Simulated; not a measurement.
Cost and result for the atomization energy of CH3BFI, SMILES `CB(F)I` (7 atoms, 6 bonds).

Z-matrix (Å, degrees):
```
C
B 1 1.551
H 1 1.093 2 110.7
H 1 1.095 2 109.7 3 116.5
H 1 1.092 2 112.1 3 -122.5
F 2 1.315 1 122.4 3 126.6
I 2 2.149 1 121.6 3 -53.9
```

Total charge 0; spin multiplicity 1. Correlated methods include outer-core shells of I, which these sets cover unevenly. I: def2 effective core potential. Geometry: relaxed with PBE0-D4/def2-TZVP. Program: an electronic-structure code. Hardware: A = 2 threads of a server CPU on a shared host; B = 2 threads of an AMD EPYC 7R13 on a shared host and a share of an NVIDIA H100 80 GB. Times are those of one run each, without the atoms' runs, and a repeat can differ threefold. Electronic energies, without spin–orbit coupling; frozen cores. CCSD(T)/CBS adds CCSD(T) − MP2 in def2-TZVPP to the MP2 limit, and its time is that of the two runs behind it. T1 = 0.011. With those shells the extrapolation isn't a true limit. B3LYP takes the VWN-RPA correlation (the form of Gaussian; ORCA's B3LYP/G). HSE06 is the plane-wave form, built on full-range PBE exchange.

CCSD(T)/CBS is a level of theory with its own doubt, some kJ/mol a heavy atom from the limit and from the frozen cores, so smaller differences don't rank the functionals.

| level | functions | wall time | atomization (kcal/mol) | difference from CCSD(T)/CBS | per bond |
| --- | --- | --- | --- | --- | --- |
| revPBE-D4/def2-TZVPP [A] | 185 | 1.6 s | 633.4 | -1.8 | -0.3 |
| PBE0-D4/def2-TZVPP [A] | 185 | 2.8 s | 639.6 | 4.4 | 0.7 |
| HSE06-D4/def2-TZVPP [A] | 185 | 3.2 s | 640.1 | 4.9 | 0.8 |
| CAM-B3LYP-D4/def2-TZVPP [A] | 185 | 3.5 s | 637.1 | 1.9 | 0.3 |
| r2SCAN-D4/def2-TZVPP (with forces) [A] | 185 | 3.9 s | 641.0 | 5.8 | 1.0 |
| B3LYP-D4/def2-TZVPP (with forces) [A] | 185 | 4.1 s | 634.3 | -0.9 | -0.2 |
| CCSD(T)/def2-TZVPP [B] | 185 | 6 s | 620.2 | -15.0 | -2.5 |
| B2PLYP/def2-TZVPP [A] | 185 | 7 s | 630.3 | -4.9 | -0.8 |
| PBE-QIDH/def2-TZVPP [A] | 185 | 7 s | 636.2 | 1.0 | 0.2 |
| CCSD(T)/def2-SVP [A] | 83 | 7 s | 607.5 | -27.7 | -4.6 |
| ωB97X-V/def2-TZVPP [A] | 185 | 7.5 s | 634.5 | -0.7 | -0.1 |
| CCSD(T)/def2-QZVPP [B] | 343 | 12 s | 628.7 | -6.5 | -1.1 |
| CCSD(T)/CBS(def2) | – | 18 s | 635.2 | 0.0 | 0.0 |

From r2SCAN to r2SCAN0 (25 % exact exchange), in def2-TZVPP and without D4, the atomization energy moves by −9.9 kcal/mol: exact exchange takes away binding that semilocal exchange gives to molecules. In def2-TZVPP, CCSD(T) changes the Hartree–Fock value by +135.1 kcal/mol (the triples alone add +9.6 kcal/mol) and MP2 changes it by +152.9 kcal/mol; breaking electron pairs costs correlation energy, which Hartree–Fock lacks. The D4 term adds +5.1 kcal/mol with B3LYP and +2.6 kcal/mol with PBE0; it sums over pairs of atoms, weighted by their polarisabilities, and B3LYP, whose exchange is more repulsive, gets the larger term.

Spin–orbit coupling would lower the free I atoms strongly, and the atomization energy with them, by more than many differences here.
